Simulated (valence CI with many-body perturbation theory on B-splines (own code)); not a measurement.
**Bk91+: one-electron terms**

Method: valence CI with perturbative core correlation (CI+MBPT): four valence electrons over a frozen Dirac-Fock core [He], radial functions for each j: 11 s, 11 p, 10 d, 8 f, 5 g, 2 h, with the one-electron correlation potential Σ1 (screened to all orders), the two-electron term Σ2, the three-electron term Σ3, Breit, model QED; selected single and double excitations, second order for the rest, scaled by the run's own slope (own B-spline code, finite nucleus).

The last digits are not significant, and no measured levels were compared; by estimate large intervals hold to a few tenths of a per cent, small ones and those within an open d or f shell to about a per cent. Among the levels kept, up to 990 cm⁻¹ of a level comes from second order outside the variational space, and about a tenth of that is noise between levels of different J, which matters for small intervals.

These are the spectroscopic orbitals of the CI (the correlating ones are not listed), shaped by the core and the other valence electrons. h is the expectation value of the core's Dirac-Fock operator, without the valence repulsion; Σ1 is computed up to l = 3 at one energy for each symmetry, that of its lowest orbital but kept below the first core excitation, so for empty shells it is not the orbital's own correlation shift; Breit and QED include the response of the core.

```tsv
Orbital	h (hartree)	Σ1 (cm⁻¹)	Breit (cm⁻¹)	QED (cm⁻¹)	⟨r⟩ (bohr)
2s1/2	-1380.1	-1980	334896	466296	0.05061
3s1/2	-586.81	-529	90103	132345	0.1218
4s1/2	-319.79	-210	34679	53317	0.2259
5s1/2	-200.26	-104	17048	26451	0.3625
6s1/2	-136.92	-58.4	9596	14961	0.5318
7s1/2	-99.431	-36.1	5924	9262	0.7336
2p1/2	-1368.6	-6996	687921	71026	0.04045
3p1/2	-583.72	-1694	174645	15246	0.1122
4p1/2	-318.56	-658	65515	5854	0.2168
5p1/2	-199.65	-322	31973	2855	0.3539
6p1/2	-136.58	-181	17933	1602	0.5237
7p1/2	-99.22	-111	11050	988	0.7259
2p3/2	-1166.5	-2515	161296	82459	0.05063
3p3/2	-523.45	-629	47481	21998	0.1270
4p3/2	-293.51	-249	27452	8920	0.2366
5p3/2	-187.01	-124	13866	4470	0.3788
6p3/2	-129.35	-70.4	7946	2551	0.5537
7p3/2	-94.708	-43.8	4971	1592	0.7608
3d3/2	-522.55	-269	5579	807	0.1063
4d3/2	-293.12	-121	3115	794	0.2162
5d3/2	-186.82	-63.5	1428	496	0.3588
6d3/2	-129.23	-37.1	865	312	0.5341
7d3/2	-94.638	-23.4	558	206	0.7416
3d5/2	-507.96	-194	1662	6545	0.1109
4d5/2	-286.9	-86.2	940	3150	0.2219
5d5/2	-183.63	-45.0	441	1691	0.3657
6d5/2	-127.39	-26.3	269	1001	0.5422
7d5/2	-93.479	-16.6	174	638	0.7510
4f5/2	-286.82	-18.7	31.2	-689	0.1900
5f5/2	-183.59	-10.9	26.1	-322	0.3340
6f5/2	-127.37	-6.7	14.4	-176	0.5107
7f5/2	-93.466	-4.3	10.2	-106	0.7198
4f7/2	-283.9	-16.4	9.6	695	0.1931
5f7/2	-182.08	-9.4	8.1	387	0.3375
6f7/2	-126.5	-5.7	4.2	234	0.5147
7f7/2	-92.916	-3.7	3.0	151	0.7243
5g7/2	-182.07		0.1	-235	0.2942
6g7/2	-126.49		0.1	-136	0.4714
7g7/2	-92.913		0.1	-85.2	0.6812
5g9/2	-181.19		0.0	188	0.2964
6g9/2	-125.98		0.0	110	0.4739
7g9/2	-92.59		0.0	70.0	0.6841
6h9/2	-125.98				0.4196
6h11/2	-125.64				0.4215
```

Among the shells of the start configuration 2s2 2p2, Σ1 is largest in size for 2p1/2, where it is 0.0023 % of h.

Lowest root of each symmetry, sizes in configuration state functions:

```tsv
J	Parity	Roots	Reference	Variational	Second order	Change by selected CI (cm⁻¹)	Change by second order (cm⁻¹)
0	even	15	53	25639	31311	-47744	0
1	even	25	121	32000	139705	-34754	-135
2	even	27	143	32000	264875	-35742	-289
3	even	15	115	31994	256030	-28985	-294
4	even	6	76	31999	142997	-25165	-130
5	even	2	42	22404	73694	-22042	-18
0	odd	11	53	21864	22751	-35698	-1
1	odd	26	137	31999	139895	-46343	-137
2	odd	25	156	31994	250477	-39371	-259
3	odd	14	126	32000	256119	-29697	-393
4	odd	5	84	31994	143598	-22373	-99
5	odd	1	47	9673	50530	-37772	-5
```

Time and hardware: the calculation behind this needed 98 s of wall time on one thread of Arm Neoverse V1. The host was shared, so the time is rough.
